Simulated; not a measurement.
The numbers below are computed, except where a source is named.
Polarisability of neutral argon, [Ar], at imaginary frequency. Code: a radial shooting solver on a logarithmic mesh with Libxc functionals. Model: non-relativistic Kohn-Sham, PBE, spin-polarised, spherical densities, point nucleus. Response by self-consistent Sternheimer equations with the Hartree and adiabatic LDA kernel.

w (hartree)  alpha1(iw) (bohr^3)  alpha2(iw) (bohr^5)
0.00266                    11.99                62.03
0.0143                     11.98                62.00
0.0360                     11.94                61.82
0.0697                     11.81                61.25
0.118                      11.50                59.86
0.186                      10.88                57.01
0.280                      9.808                52.05
0.413                      8.247                44.63
0.605                      6.319                35.21
0.892                      4.307                25.00
1.35                       2.549                15.53
2.12                       1.282                8.107
3.59                      0.5355                3.350
6.94                      0.1781               0.9891
17.5                     0.03884               0.1641

Static values: alpha1 = 11.99 bohr^3 (1.776 angstrom^3; uncoupled 17.89), alpha2 = 62.04 bohr^5, alpha3 = 707.1 bohr^7. C6 = 70.02, C8 = 1901, triple-dipole C9 = 606.2 atomic units. One-pole (London) frequency 4 C6 / (3 alpha1^2) = 0.650 hartree, against 0.378 for minus the highest occupied eigenvalue. Recommended static value: 11.083 bohr^3 (Schwerdtfeger and Nagle, 2023 table).

Run time: the calculation behind this needed 0.52 s of wall time on one thread (processor not recorded).
